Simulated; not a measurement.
Reaction (ligand exchange at the In–C bond): `[CH3][In]([F])[Cl]` + H–F → `[F][In]([F])[Cl]` + CH₄

Computed with an electronic-structure code on PBE0-D4/def2-TZVP structures; ΔE is electronic, products minus reactants. CCSD(T)/CBS adds triple-zeta CCSD(T) − MP2 to the extrapolated MP2 energy (def2 sets, frozen cores). This one scheme is used for every species. Functionals use def2-TZVPP. B3LYP here is the variant with VWN-RPA as its local correlation; programs differ in this. HSE06 is defined as in plane-wave codes. Elements past krypton have def2 core potentials. For In outer-core shells are correlated without core-valence functions, which leaves a few kJ/mol of doubt a bond.

| level | ΔE (kcal/mol) | difference from CCSD(T)/CBS |
| --- | --- | --- |
| LDA (SPW92) | -6.7 | 2.5 |
| PBE-D4 | -10.1 | -0.9 |
| revPBE-D4 | -10.8 | -1.6 |
| BLYP-D4 | -12.3 | -3.1 |
| r2SCAN-D4 | -11.8 | -2.6 |
| B97M-V | -14.6 | -5.4 |
| PBE0-D4 | -9.1 | 0.1 |
| B3LYP-D4 | -11.2 | -2.0 |
| r2SCAN0-D4 | -10.2 | -1.0 |
| HSE06-D4 | -9.0 | 0.2 |
| BHLYP-D4 | -11.3 | -2.1 |
| CAM-B3LYP-D4 | -11.9 | -2.7 |
| ωB97X-V | -12.0 | -2.8 |
| ωB97M-V | -10.6 | -1.4 |
| B2PLYP | -11.4 | -2.2 |
| PBE-QIDH | -9.0 | 0.2 |
| PBE | -10.6 | -1.4 |
| BLYP | -13.4 | -4.2 |
| r2SCAN | -12.0 | -2.8 |
| PBE0 | -9.6 | -0.4 |
| B3LYP | -12.1 | -2.9 |
| r2SCANh | -11.3 | -2.1 |
| r2SCAN0 | -10.4 | -1.2 |
| HSE06 | -9.5 | -0.3 |
| BHLYP | -12.2 | -3.0 |
| CAM-B3LYP | -12.5 | -3.3 |
| LC-ωPBE | -12.2 | -3.0 |
| RPA@PBE/def2-TZVPP | -9.4 | -0.2 |
| MP2/def2-SVP | -15.3 | -6.1 |
| CCSD/def2-SVP | -14.8 | -5.6 |
| CCSD(T)/def2-SVP | -14.6 | -5.4 |
| HF/def2-TZVPP | -14.8 | -5.6 |
| MP2/def2-TZVPP | -7.4 | 1.8 |
| SCS-MP2/def2-TZVPP | -9.5 | -0.3 |
| CCSD/def2-TZVPP | -9.0 | 0.2 |
| CCSD(T)/def2-TZVPP | -8.8 | 0.4 |
| MP2/def2-QZVPP | -7.9 | 1.3 |
| SCS-MP2/def2-QZVPP | -10.0 | -0.8 |
| MP2/CBS(def2) | -7.8 | 1.4 |
| CCSD/CBS(def2) | -9.4 | -0.2 |
| CCSD(T)/CBS | -9.2 | 0 |

Largest T1 diagnostic among the species: 0.016.

At CCSD(T), def2-SVP lies −5.4 kcal/mol from the extrapolated value and def2-TZVPP +0.4 kcal/mol. From PBE to PBE0 (25 % exact exchange), in def2-TZVPP and without D4, ΔE moves by +1.1 kcal/mol.

CCSD(T)/CBS has its own doubt, a few kJ/mol and more with outer-core shells, so smaller differences from it don't rank the levels.

Wall-clock times of runs on species here (2 to 7 atoms): BLYP-D4/def2-TZVPP single point (4 runs), 0.15 to 1.8 s each on 2 to 4 threads; BHLYP-D4/def2-TZVPP single point (4 runs), 0.2 to 2.4 s each on 2 to 4 threads; r2SCAN-D4/def2-TZVPP single point (4 runs), 0.5 to 3.4 s each on 2 to 4 threads; LC-wPBE/def2-TZVPP single point, 2.2 s on 4 threads; wB97M-V/def2-TZVPP single point (4 runs), 0.55 to 8.5 s each on 2 to 4 threads; PBE0-D4/def2-TZVP vibrational analysis (4 runs), 1.2 to 81 s each on 2 to 4 threads. The processor wasn't recorded. The program was a development build.
